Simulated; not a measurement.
```yaml
crystal:
  periodic: [true, true, true]
  atoms:
    - {symbol: C, position_ang: [-0.335138, 0.778374, -1.258505]}
    - {symbol: Si, position_ang: [0.226565, -0.012952, 0.283832]}
    - {symbol: O, position_ang: [1.408556, -1.071174, -0.059093]}
    - {symbol: O, position_ang: [-0.920718, -0.842589, 1.102021]}
    - {symbol: F, position_ang: [0.745480, 1.151994, 1.245488]}
    - {symbol: H, position_ang: [-0.458270, 1.851876, -1.353098]}
    - {symbol: H, position_ang: [-0.581181, 0.204100, -2.145377]}
    - {symbol: H, position_ang: [1.584480, -1.761262, 0.582727]}
    - {symbol: H, position_ang: [-1.581472, -0.344767, 1.584906]}
basis:
  gaussian: {orbitals: def2-mTZVP}
magnetization: {spin_polarized: true, initial_magnetization: 1}
hamiltonian: {xc: {name: HF}}
correlation: {method: ccsd_t, diis_vectors: 1}
scf: {lower_state_search: off}
```

```sh
$ dft run in.yaml --threads 4 --pin off --events-out ev --progress --plain --max-ram 10444MiB
```

Output, abridged:

```
Error: YAML parse error: error: line 2 column 3: crystal: missing field `lattice` (a structure is typed as `lattice` and `atoms`, a molecule's as `atoms` in Å alone, or read from a run's directory, `checkpoint`)
 --> <input>:2:3
1 | crystal:
2 |   periodic: [true, true, true]
3 |   atoms:
4 |     - {symbol: C, position_ang: [-0.335138, 0.778374, -1.258505]}
```

(1) What is wrong with this run?

Answers

(1) The molecule is marked periodic without a cell. The input was rejected before any iteration.
